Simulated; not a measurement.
The same group exchange along the group B, Al, Ga, In.

Calculated with an electronic-structure code (gas phase, PBE0-D4/def2-TZVP geometries, no zero-point term in ΔE). CCSD(T)/CBS adds triple-zeta CCSD(T) − MP2 to the extrapolated MP2 energy (def2 sets, frozen cores). Functionals use def2-TZVPP. def2 core potentials past Kr. For Ga, In outer-core shells are correlated without core-valence functions, which leaves a few kJ/mol of doubt a bond. Scalar relativity is left out up to krypton. One conformer a species, not always the lowest.

| reaction | PBE0-D4 (eV) | CCSD/CBS(def2) (eV) | r2SCAN-D4 (eV) | ωB97M-V (eV) | CCSD(T)/CBS(def2) (eV) |
| --- | --- | --- | --- | --- | --- |
| `B[SiH2]F` + `COCSC` → `BSC` + `COC[SiH2]F` | -1.43 | -1.41 | -1.47 | -1.47 | -1.43 |
| `F[SiH2][AlH2]` + `COCSC` → `C[S][AlH2]` + `COC[SiH2]F` | -1.27 | -1.38 | -1.36 | -1.41 | -1.37 |
| `F[SiH2][GaH2]` + `COCSC` → `C[S][GaH2]` + `COC[SiH2]F` | -0.98 | -1.08 | -1.05 | -1.05 | -1.07 |
| `F[SiH2][InH2]` + `COCSC` → `C[S][InH2]` + `COC[SiH2]F` | -0.79 | -0.90 | -0.85 | -0.85 | -0.90 |

Largest T1 diagnostic: 0.014, for `C[S][InH2]`.

Wall-clock times of runs on species here: PBE0-D4/def2-TZVP vibrational analysis (8 runs), 31 s to 3.7 min each. They ran on 2 to 4 threads of various AMD EPYC, Arm Neoverse and Intel Xeon processors (where recorded). Some shared hosts; development build.
